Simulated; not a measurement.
Results of a calculation; reference values are marked as such.
Ra, configuration [Rn] 7s2.

Code: a radial shooting solver on a logarithmic mesh with Libxc functionals. Model: Dirac Kohn-Sham, PBEsol, spin-unpolarised, spherical densities, finite nucleus; Fermi nuclear charge, rms radius 5.7211 fm.

Energy parts (eV):
part                       energy
total                  -681165.74
kinetic                 814950.65
electron-nucleus      -1741422.00
Hartree                 257145.94
exchange-correlation    -11840.33

Orbitals (lengths in bohr, moments of r in powers of bohr):
1s1/2: occ. 2; eigenvalue (eV) -103866.1; <r^2> 0.0002966; <1/r> 113.4; <r> 0.01457
2s1/2: occ. 2; eigenvalue (eV) -19070.73; <r^2> 0.004401; <1/r> 28.41; <r> 0.06048
2p1/2: occ. 2; eigenvalue (eV) -18377.85; <r^2> 0.003057; <1/r> 28.38; <r> 0.04922
2p3/2: occ. 4; eigenvalue (eV) -15304.51; <r^2> 0.004228; <1/r> 21.64; <r> 0.05890
3s1/2: occ. 2; eigenvalue (eV) -4729.484; <r^2> 0.02846; <1/r> 10.38; <r> 0.1573
3p1/2: occ. 2; eigenvalue (eV) -4411.549; <r^2> 0.02566; <1/r> 10.30; <r> 0.1481
3p3/2: occ. 4; eigenvalue (eV) -3712.060; <r^2> 0.03186; <1/r> 8.521; <r> 0.1656
3d3/2: occ. 4; eigenvalue (eV) -3194.469; <r^2> 0.02405; <1/r> 8.425; <r> 0.1432
3d5/2: occ. 6; eigenvalue (eV) -3049.342; <r^2> 0.02571; <1/r> 8.051; <r> 0.1484
4s1/2: occ. 2; eigenvalue (eV) -1159.506; <r^2> 0.1336; <1/r> 4.438; <r> 0.3439
4p1/2: occ. 2; eigenvalue (eV) -1017.729; <r^2> 0.1340; <1/r> 4.331; <r> 0.3430
4p3/2: occ. 4; eigenvalue (eV) -839.5620; <r^2> 0.1630; <1/r> 3.718; <r> 0.3787
4d3/2: occ. 4; eigenvalue (eV) -609.8056; <r^2> 0.1648; <1/r> 3.533; <r> 0.3780
4d5/2: occ. 6; eigenvalue (eV) -576.6998; <r^2> 0.1743; <1/r> 3.402; <r> 0.3889
4f5/2: occ. 6; eigenvalue (eV) -275.8527; <r^2> 0.1749; <1/r> 3.112; <r> 0.3851
4f7/2: occ. 8; eigenvalue (eV) -267.6212; <r^2> 0.1799; <1/r> 3.062; <r> 0.3907
5s1/2: occ. 2; eigenvalue (eV) -241.0138; <r^2> 0.6002; <1/r> 1.928; <r> 0.7325
5p1/2: occ. 2; eigenvalue (eV) -188.1590; <r^2> 0.6629; <1/r> 1.814; <r> 0.7680
5p3/2: occ. 4; eigenvalue (eV) -148.9836; <r^2> 0.8108; <1/r> 1.590; <r> 0.8495
5d3/2: occ. 4; eigenvalue (eV) -72.0953; <r^2> 1.093; <1/r> 1.352; <r> 0.9794
5d5/2: occ. 6; eigenvalue (eV) -66.5375; <r^2> 1.164; <1/r> 1.304; <r> 1.011
6s1/2: occ. 2; eigenvalue (eV) -34.7545; <r^2> 3.150; <1/r> 0.7848; <r> 1.678
6p1/2: occ. 2; eigenvalue (eV) -20.7713; <r^2> 4.138; <1/r> 0.6805; <r> 1.915
6p3/2: occ. 4; eigenvalue (eV) -15.1206; <r^2> 5.359; <1/r> 0.5896; <r> 2.177
7s1/2: occ. 2; eigenvalue (eV) -3.3043; <r^2> 25.14; <1/r> 0.2645; <r> 4.720

The highest occupied level is 7s1/2 at -3.304 eV. Summed over all electrons, <r^2> = 109.3 bohr^2, which gives a Langevin (diamagnetic) susceptibility term of -86.6 x 10^-6 cm^3/mol.

Run on one thread of a shared host, so times are rough (Arm Neoverse N1): 0.23 s of CPU time, 0.23 s wall, 14 iterations on 2440 mesh points.
